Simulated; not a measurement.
Someone proposes this structure and relaxes it. [SiCl2]+, multiplicity 4.

```xyz
3

Si     0.0060    -0.0158     0.8729
Cl     1.0361     1.2261    -0.4016
Cl    -1.0421    -1.2102    -0.4712
```
Charge +1, spin multiplicity 4.

Calculation: r2SCAN/def2-TZVP, unrestricted as run.

After 6 energy evaluations the energy has fallen by 2.65 kcal/mol and the intended bonds are there, in a shape that is bent, 85°. The end point (C2v): minimum.

Final distances Si1–Cl2 2.091 Å, Si1–Cl3 2.091 Å; angles at Si1 85°.

At this level the state lies 93.9 kcal/mol above the end found at multiplicity 2. At the end point <S²> = 3.76. Bonds are judged by distance (1.2 times the sum of covalent radii, 1.32 for bridging hydrogen, 1.5 where pieces are held stiffly; atoms across a flat four-ring of two O, N, S or halogen bridges, and doubly bridged s-block atoms, are not joined).

The first relaxation and Hessian took about 80 core-seconds (a rough figure).
